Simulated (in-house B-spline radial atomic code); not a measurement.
Whole-atom quantities along the 95-electron series, configuration [Rn] 5f9. Breit and QED terms are first order and not part of the total energy; the density at the nucleus is averaged over the nuclear charge. Computed with a radial B-spline atomic code at the basis-set limit: Dirac-Hartree-Fock, average of the configuration, finite nuclei.

For ions that NIST doesn't list, the configuration is carried over from the isoelectronic series.

```tsv
ion	Z	E/Z² (Eh)	Σ<r²> (bohr²)	n(0)/Z³ (bohr⁻³)	Lamb diamagnetic shielding (ppm)	repulsion over attraction	Breit energy (eV)	vacuum polarisation (eV)	Dirac less non-relativistic energy (Eh)
Hs13+	108	-3.6682	25.669	16.374	18985.5	0.12087	1818.08	-606.06	-5287.53
Mt14+	109	-3.692	24.453	17.263	19357.8	0.11945	1885.04	-646.86	-5545.72
Ds15+	110	?	?	?	?	?	?	?	?
Rg16+	111	?	?	?	?	?	?	?	?
Cn17+	112	?	?	?	?	?	?	?	?
Fl19+	114	-3.8157	19.596	23.295	21388.8	0.11212	2256.9	-904.24	-7030.1
Mc20+	115	-3.8416	18.812	24.85	21833.9	0.11061	2339.5	-968.56	-7370.15
Lv21+	116	-3.8679	18.078	26.446	22292.2	0.10909	2425.02	-1037.35	-7725.35
Ts22+	117	-3.8947	17.387	28.224	22767	0.10755	2513.81	-1112	-8097.86
Og23+	118	-3.9219	16.737	30.145	23258.5	0.106	2605.97	-1192.64	-8488.07
```

**Question.** Fill in the row of Ds15+.

**Answer.** E/Z² (Eh): -3.716; Σ<r²> (bohr²): 23.331; n(0)/Z³ (bohr⁻³): 18.264; Lamb diamagnetic shielding (ppm): 19740.7; repulsion over attraction: 0.11802; Breit energy (eV): 1954.35; vacuum polarisation (eV): -690.9; Dirac less non-relativistic energy (Eh): -5816.11.

**Question.** Fill in the row of Rg16+.

**Answer.** E/Z² (Eh): -3.7405; Σ<r²> (bohr²): 22.294; n(0)/Z³ (bohr⁻³): 19.427; Lamb diamagnetic shielding (ppm): 20135.6; repulsion over attraction: 0.11656; Breit energy (eV): 2026.15; vacuum polarisation (eV): -738.77; Dirac less non-relativistic energy (Eh): -6099.73.

**Question.** Fill in the row of Cn17+.

**Answer.** E/Z² (Eh): -3.7652; Σ<r²> (bohr²): 21.33; n(0)/Z³ (bohr⁻³): 20.618; Lamb diamagnetic shielding (ppm): 20541; repulsion over attraction: 0.11509; Breit energy (eV): 2100.4; vacuum polarisation (eV): -789.89; Dirac less non-relativistic energy (Eh): -6395.89.

**Question.** With what power of Z does the column «Breit energy (eV)» change over this range?

**Answer.** A fit of the logarithm of its size against log Z from Z = 108 to 118 has slope 4.06.

Run times: 20 timed runs behind this needed 0.09 to 2.5 s of wall time each (median 0.73 s), on one thread (processor not recorded).
